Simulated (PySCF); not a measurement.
# Assigning NMR signals

Mapped SMILES: `[CH2:1]=[CH:2][C:3](=[CH2:4])[CH:5]1[CH2:6][CH2:7][CH2:8]1`; H(Xn) means a hydrogen on atom n. Ha(C4) is cis to C2; Ha(C1) is cis to C3; Ha(C6), Ha(C7), Ha(C8) are cis to C3 on the ring; Hb(C4) is trans to C2; Hb(C1) is trans to C3; Hb(C6), Hb(C7), Hb(C8) are trans to C3 on the ring.

PySCF calculation with σ from GIAO-PBE0/pcSseg-1 and PBE0-D3(BJ)/def2-SVP geometry; one conformer, no solvent model, no relativistic terms, equivalent nuclei averaged.

Scale: 13C (σref 184.41) and 1H (σref 31.27) against TMS (reference shieldings calculated alike).

Task: Assign these signals to the numbered atoms. 13C{1H} NMR (computed): δ 157.6, 146.7, 122.3, 121.3, 38.0, 29.6, 20.1.

Result: 
157.6 → C3, fully substituted alkene carbon: the olefinic region
146.7 → C2, alkene CH: an sp2 carbon of a C=C bond
122.3 → C4, terminal =CH2 carbon: as expected for a trigonal carbon in a double bond
121.3 → C1, terminal =CH2 carbon
38.0 → C5, allylic sp3 CH: aliphatic region, no heteroatom directly attached
29.6 → C6/C8, sp3 CH2 in a ring: saturated and bonded to C and H only
20.1 → C7, sp3 CH2 in a ring

C4 and C1 lie closer than the usual error of such a calculation, so a measured spectrum could show them in the other order.

Task: Assign these signals to the numbered atoms. 1H NMR (400 MHz, computed): δ 6.43 (m, 1H), 5.36 (m, 1H), 5.35 (m, 1H), 5.28 (m, 1H), 5.23 (m, 1H), 3.00 (m, 1H), 2.03 (m, 2H), 1.92 (m, 1H), 1.81 (m, 2H), 1.63 (m, 1H).

Result: 
6.43 → H(C2), hydrogen on an alkene CH: olefinic region
5.36 → Ha(C1), hydrogen on a terminal =CH2 carbon: a vinylic proton, deshielded by the sp2 carbon and the C=C anisotropy
5.35 → Hb(C1), hydrogen on a terminal =CH2 carbon
5.28 → Ha(C4), hydrogen on a terminal =CH2 carbon
5.23 → Hb(C4), hydrogen on a terminal =CH2 carbon
3.00 → H(C5), hydrogen on an allylic sp3 CH: allylic position
2.03 → Hb(C6)/Hb(C8), hydrogen on an sp3 CH2 in a ring
1.92 → Hb(C7), hydrogen on an sp3 CH2 in a ring: far from electronegative atoms and π systems
1.81 → Ha(C6)/Ha(C8), hydrogen on an sp3 CH2 in a ring
1.63 → Ha(C7), hydrogen on an sp3 CH2 in a ring: far from electronegative atoms and π systems

Ha(C1) and Hb(C1); Hb(C1) and Ha(C4); Ha(C4) and Hb(C4); Hb(C6)/Hb(C8) and Hb(C7); Hb(C7) and Ha(C6)/Ha(C8) lie closer than the usual error of such a calculation, so a measured spectrum could show them in the other order.

Shifts are as computed. Against solution values, carbons near 30 ppm lie about +2 ppm off and those near 130 ppm about +5 ppm. Of 1211 compounds with measured shifts, 218 miss one by over three times the rms of a fit or turn the order of signals round; such compounds aren't used in these exercises. Multiplicities follow the n + 1 count of equivalent neighbours, as no J values were calculated; m marks all less simple cases, F and P coupling included.

The PBE0/pcSseg-1 NMR shielding run behind this (20 atoms in its input) took 30 s of wall time on one thread (processor not recorded).
